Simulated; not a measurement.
Reaction (substitution at a C–C bond): `C=CC[SiH2]F` + H₂S → `F[SiH2]CS` + `C=C`

Calculated with an electronic-structure code (gas phase, PBE0-D4/def2-TZVP geometries, no zero-point term in ΔE). CBS: MP2 limit from def2 TZ/QZ plus the TZ coupled-cluster correction, frozen cores. This one scheme is used for every species. DFT in def2-TZVPP. HSE06 is defined as in plane-wave codes. Each species was taken in one conformer, which may not be the lowest.

```
      level  ΔE (kcal/mol)  difference from CCSD(T)/CBS
     PBE-D4            6.2                          0.2
    PBE0-D4            6.5                          0.5
   HSE06-D4            6.5                          0.5
   BHLYP-D4            6.1                          0.1
    ωB97M-V            6.0                          0.0
     revPBE            5.6                         -0.4
       BLYP            5.5                         -0.5
      HSE06            6.3                          0.3
      BHLYP            6.1                          0.1
HF/def2-SVP            7.5                          1.5
CCSD(T)/CBS            6.0                            0
```

Largest T1 diagnostic among the species: 0.011.

At CCSD(T), def2-SVP lies +2.3 kcal/mol from the extrapolated value and def2-TZVPP +0.6 kcal/mol. Leaving LDA and LC-ωPBE aside and taking each functional with its dispersion term where it has one, the values, not all of them listed here, spread over 1.1 kcal/mol, from BLYP-D4 to B97M-V. LDA lies +1.8 kcal/mol from PBE without D4.

CCSD(T)/CBS has its own doubt, a few kJ/mol and more with outer-core shells, so smaller differences from it don't rank the levels.

Wall-clock times of runs on species here (3 to 12 atoms): BLYP-D4/def2-TZVPP single point (4 runs), 0.2 to 3 s each on 2 threads; PBE0-D4/def2-TZVP vibrational analysis (4 runs), 2.9 s to 1.8 min each on 2 threads, plus one NVIDIA H100 GPU for one of the runs. They ran on AMD EPYC 7B13 or AMD EPYC 7R13 (where recorded). Some hosts and some GPUs were shared, so the times are rough. The program was a development build.
